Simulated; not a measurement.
Consider the ligand exchange at the Si–C bond: `NC(N)(N)[SiH3]` + `CC=N` → `C/C=N\[SiH3]` + `NC(N)N`.

Program: an electronic-structure code. Geometries: PBE0-D4/def2-TZVP. ΔE: electronic, gas phase. CCSD(T)/CBS is the MP2 limit (def2-TZVPP, def2-QZVPP) plus CCSD(T) − MP2 in def2-TZVPP, frozen cores. DFT in def2-TZVPP. B3LYP here is the variant with VWN-RPA as its local correlation; programs differ in this. One conformer a species, not always the lowest.

| level | ΔE (eV) |
| --- | --- |
| PBE-D4 | -0.56 |
| PBE | -0.60 |
| r2SCAN | -0.66 |
| B3LYP | -0.73 |

Problem. What does CCSD(T)/CBS give? (Best estimate.)

Solution. Computed: -0.64 eV. The listed levels differ from it by 0.08, 0.04, -0.02, -0.09 eV.

Largest T1 diagnostic among the species: 0.013.

From PBE to PBE0 (25 % exact exchange), in def2-TZVPP and without D4, ΔE moves by −0.06 eV. In def2-TZVPP, CCSD(T) changes the Hartree–Fock value by +0.27 eV (the triples alone add +0.04 eV) and MP2 changes it by +0.24 eV.

CCSD(T)/CBS has its own doubt, a few kJ/mol and more with outer-core shells, so smaller differences from it don't rank the levels.

Wall times of runs on species here (8 to 14 atoms): PBE0-D4/def2-TZVPP single point (4 runs), 1.1 to 5.5 s each; CCSD(T)/def2-TZVPP single point (4 runs), 12 s to 3.3 min each. They ran on 2 to 4 threads of various AMD EPYC and Intel Xeon processors (where recorded). Some hosts were shared with other jobs. The program was a development build.
